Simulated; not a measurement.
CH10BNSi2 can be A, `C[SiH]([SiH3])BN`, or B, `BN(C)[SiH2][SiH3]`.

Computed with an electronic-structure code on PBE0-D4/def2-TZVP structures; ΔE is electronic, products minus reactants. CCSD(T)/CBS adds triple-zeta CCSD(T) − MP2 to the extrapolated MP2 energy (def2 sets, frozen cores). DFT in def2-TZVPP. Each species was taken in one conformer, which may not be the lowest.

A:

Z-matrix (Å, degrees):
```
C
Si 1 1.886
H 1 1.092 2 110.7
H 1 1.092 2 111.3 3 120.4
H 1 1.093 2 110.3 3 -119.5
Si 2 2.345 1 109.4 3 -177.3
B 2 2.015 1 113.1 3 62.2
H 2 1.499 1 109.2 3 -61.7
H 6 1.491 2 111.8 1 55.6
H 6 1.490 2 111.0 1 176.1
H 6 1.491 2 110.8 1 -64.3
N 7 1.387 2 121.5 1 -137.9
H 7 1.201 2 121.2 1 44.0
H 12 1.007 7 123.2 2 -177.7
H 12 1.007 7 123.5 2 2.1
```

B:

```xyz
15

B    -0.148    0.570    1.575
N    -0.776    0.086    0.428
C    -2.223   -0.077    0.355
Si    0.119   -0.365   -1.016
Si    2.420   -0.057   -0.763
H     1.046    0.686    1.587
H    -0.805    0.864    2.534
H    -2.678    0.232    1.297
H    -2.646    0.530   -0.452
H    -2.492   -1.120    0.164
H    -0.399    0.440   -2.161
H    -0.191   -1.790   -1.335
H     2.960   -0.899    0.335
H     2.748    1.369   -0.506
H     3.066   -0.470   -2.041
```

Q: Which isomer does CCSD(T)/CBS put lower? Give the gap. (An estimate is asked.)

A: the program gave: A, by 19.8 kJ/mol.

Q: Give E(B) − E(A) in kJ/mol with CCSD(T)/def2-TZVPP, PBE-D4, HF/def2-TZVPP, PBE0-D4, CCSD/def2-TZVPP, ωB97M-V, B2PLYP. (Estimate.)

A: the program gave: CCSD(T)/def2-TZVPP 18.2, PBE-D4 36.8, HF/def2-TZVPP 5.8, PBE0-D4 32.8, CCSD/def2-TZVPP 17.1, ωB97M-V 20.2, B2PLYP 19.9. None reverses the order clearly.

Largest T1 diagnostic: 0.013.

The D4 term adds −5.0 kJ/mol with B3LYP and −2.4 kJ/mol with PBE0; it sums over pairs of atoms, weighted by their polarisabilities, and B3LYP, whose exchange is more repulsive, gets the larger term. In def2-TZVPP, CCSD(T) changes the Hartree–Fock value by +12.4 kJ/mol (the triples alone add +1.1 kJ/mol) and MP2 changes it by +9.8 kJ/mol.

B3LYP here is the variant with VWN-RPA as its local correlation; programs differ in this.

Wall times of runs on species here (15 atoms): PBE-D4/def2-TZVPP single point (2 runs), 3.2 to 3.7 s each; PBE0-D4/def2-TZVPP single point (2 runs), 4 to 4.6 s each; B97M-V/def2-TZVPP single point, 14 s; PBE0-D4/def2-TZVP relaxation (2 runs), 26 to 34 s each; PBE0-D4/def2-TZVP vibrational analysis, 4.5 min; CCSD(T)/def2-TZVPP single point (2 runs), 16 to 18 min each. They ran on 4 threads of Arm Neoverse V1 or Arm Neoverse V2. The hosts were shared with other jobs. The program was a development build.
